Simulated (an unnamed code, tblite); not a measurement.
Cost and result up the ladder for Co(sacsac)3 (C₁₅H₂₁CoS₆) (43 atoms). The state is a singlet with charge 0. Geometry: PBE-D4/def2-SVP.

```xyz
43

Co   -0.004    0.049   -0.048
S    -0.175   -2.161   -0.406
C    -1.645   -2.656   -1.103
C    -1.751   -4.154   -1.293
C    -2.747   -1.882   -1.503
C    -2.972   -0.495   -1.466
C    -4.313   -0.004   -1.971
S    -1.957    0.747   -0.907
H    -2.160   -4.397   -2.295
H    -0.771   -4.654   -1.173
H    -2.446   -4.582   -0.539
H    -3.583   -2.466   -1.927
H    -4.534   -0.431   -2.971
H    -4.349    1.099   -2.037
H    -5.122   -0.337   -1.285
S     1.876   -0.442    1.078
C     3.269   -0.567    0.112
C     4.514   -0.938    0.890
C     3.413   -0.389   -1.274
C     2.479   -0.054   -2.270
C     2.994    0.027   -3.692
S     0.816    0.261   -2.128
H     5.373   -0.304    0.587
H     4.361   -0.839    1.981
H     4.791   -1.994    0.679
H     4.442   -0.535   -1.647
H     3.891    0.678   -3.746
H     2.227    0.420   -4.386
H     3.298   -0.982   -4.045
S    -1.072   -0.350    1.886
C    -1.157    0.983    2.938
C    -1.849    0.675    4.250
C    -0.673    2.290    2.763
C     0.010    2.892    1.692
C     0.409    4.343    1.864
S     0.491    2.224    0.206
H    -2.553    1.487    4.525
H    -2.401   -0.282    4.208
H    -1.097    0.599    5.064
H    -0.865    2.964    3.616
H    -0.466    4.954    2.169
H     0.833    4.767    0.934
H     1.171    4.436    2.667
```

The unnamed code on 2 threads of AMD EPYC 7R13 on a shared host and a share (18 GiB) of an NVIDIA H100 80GB HBM3; xTB runs through tblite. Times are rough, summed over both states, and most runs start from the orbitals of an earlier one. B3LYP-D4/def2-TZVP serves as the yardstick here, not as an exact answer. Differences are given only for rows in sets of like size (and for xTB, whose basis is part of the method), since another set adds its own error. The other state is a triplet at its own geometry.

The 6-31G sets use Cartesian d functions. The xTB rows come from tblite. B3LYP takes the VWN-RPA correlation. Correlated methods freeze 50 core orbitals; core or outer-core shells of Co are correlated, in sets that lack core-valence functions. The rows differ in basis, and correlated rows in double-zeta sets carry the largest basis error. Single mean-field runs in def2-TZVP are fitted with def2-universal-jkfit.

Run but left out: HF/6-31G, HF/def2-SVP, BHLYP-D4/def2-TZVP, MP2/def2-SVP (triplet: ⟨S²⟩ 2.32 to 3.72, where a pure state has 2.00).

Correlated methods converge slowly with the basis, most of all in double-zeta sets.

xTB has no spin-polarisation term.

```csv
level,functions,wall time
GFN2-xTB,144,-
GFN1-xTB,165,-
B3LYP-D4/6-31G,284,16 s
RPA@PBE/def2-SVP,454,21 s
PBE-D4/def2-TZVP,858,22 s
B3LYP-D4/def2-TZVP,858,25 s
r2SCAN-D4/def2-TZVP,858,29 s
PBE0-D4/def2-TZVP (with forces),858,37 s
B97M-V/def2-TZVP,858,38 s
```

Question: Estimate what each level gives for the triplet − singlet (eV).

Answer: 
```json
{"level": "GFN2-xTB", "triplet − singlet (eV)": "1.00", "difference from B3LYP-D4/def2-TZVP (eV)": "0.07", "remarks": "–"}
{"level": "GFN1-xTB", "triplet − singlet (eV)": "1.48", "difference from B3LYP-D4/def2-TZVP (eV)": "0.55", "remarks": "–"}
{"level": "B3LYP-D4/6-31G", "triplet − singlet (eV)": "0.43", "difference from B3LYP-D4/def2-TZVP (eV)": "–", "remarks": "–"}
{"level": "RPA@PBE/def2-SVP", "triplet − singlet (eV)": "0.83", "difference from B3LYP-D4/def2-TZVP (eV)": "–", "remarks": "–"}
{"level": "PBE-D4/def2-TZVP", "triplet − singlet (eV)": "1.07", "difference from B3LYP-D4/def2-TZVP (eV)": "0.14", "remarks": "–"}
{"level": "B3LYP-D4/def2-TZVP", "triplet − singlet (eV)": "0.93", "difference from B3LYP-D4/def2-TZVP (eV)": "0.00", "remarks": "–"}
{"level": "r2SCAN-D4/def2-TZVP", "triplet − singlet (eV)": "1.00", "difference from B3LYP-D4/def2-TZVP (eV)": "0.07", "remarks": "–"}
{"level": "PBE0-D4/def2-TZVP (with forces)", "triplet − singlet (eV)": "0.83", "difference from B3LYP-D4/def2-TZVP (eV)": "-0.10", "remarks": "spin-contaminated (⟨S²⟩ 2.13) (triplet)"}
{"level": "B97M-V/def2-TZVP", "triplet − singlet (eV)": "1.04", "difference from B3LYP-D4/def2-TZVP (eV)": "0.11", "remarks": "–"}
```
